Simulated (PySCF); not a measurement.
B(H)2(OH)(NH3) (BH6NO), SMILES BO.N (of its parts, which are bonded in the computed structure), neutral, multiplicity 1.

The structure is a stationary point at PBE0-D3(BJ)/def2-TZVP.

Method: M06-2X/def2-TZVPD in PySCF.

Isolated molecule, no solvent.

Computed frontier levels, gap, dipole moment and polarisability:
```
Quantity                                                                                                        Value
---------------------------------------------------------------------------------------------  ----------------------
highest occupied level                                                                                       -8.56 eV
lowest empty level                                                                                           -0.21 eV
orbital gap                                                                                                   8.35 eV
dipole moment                                                                                                  4.84 D
quadrupole, principal values (traceless, Buckingham form, about the centre of nuclear charge)  -5.88, -1.93, 7.82 D·Å
mean static polarisability                                                                       34.9 bohr³ (5.17 Å³)
polarisability, principal values                                                               33.1, 34.4, 37.1 bohr³
```
